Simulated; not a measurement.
Species: Dy2+. Configuration: [Xe] 4f10. Calculated with a radial shooting solver on a logarithmic mesh with Libxc functionals: scalar-relativistic Kohn-Sham, LDA (Slater exchange, Perdew-Wang correlation), spin-polarised, spherical densities, finite nucleus; open shells are filled with parallel spins first (spin-orbit coupling, left out, can overturn this in heavy ions); Fermi nuclear charge, rms radius 5.2218 fm.

Local quantities along the radius. ELF = 1/(1 + alpha^2) is the electron localisation function; alpha = (tau - tau_W)/tau_unif compares the Pauli kinetic energy density with that of the uniform gas (summed over spins); s = |grad rho|/(2 (3 pi^2)^(1/3) rho^(4/3)) is the reduced gradient. tau is taken from the large components.

r (bohr)	ELF	alpha	s
0.0008884	0.999	0.02370	0.9039
0.001204	0.999	0.02436	0.7755
0.001632	0.999	0.02585	0.6827
0.002211	0.999	0.02854	0.6185
0.002973	0.999	0.03298	0.5789
0.00403	0.998	0.04072	0.5588
0.005461	0.997	0.05446	0.5583
0.007401	0.994	0.08066	0.5778
0.01003	0.982	0.1357	0.6186
0.01359	0.935	0.2645	0.6770
0.01842	0.748	0.5798	0.7234
0.02497	0.421	1.173	0.6553
0.03357	0.339	1.398	0.4194
0.0455	0.562	0.8837	0.2807
0.06166	0.741	0.5915	0.3562
0.08357	0.617	0.7872	0.4823
0.1133	0.344	1.379	0.3865
0.1535	0.543	0.9175	0.2160
0.208	0.739	0.5944	0.3865
0.2819	0.402	1.220	0.5901
0.3791	0.322	1.451	0.2041
0.5137	0.711	0.6379	0.2791
0.6962	0.583	0.8449	0.5388
0.9436	0.328	1.432	0.5764
1.279	0.511	0.9778	0.5374
1.733	0.592	0.8300	0.8732
2.349	0.289	1.569	1.711
3.183	0.025	6.236	3.975
4.28	0.000	46.17	10.61
5.8	0.000	463.3	33.50

On this mesh the ELF has minima near r = 0.034, 0.11, 0.33, 0.94 bohr, which separate the shells, and maxima near 0.062 (0.74), 0.21 (0.74), 0.51 (0.71), 1.5 (0.60).

Cost: the calculation behind this took 0.26 s of wall time on one thread of Intel Xeon Platinum 8375C. The host was shared with other jobs, which can slow a run.
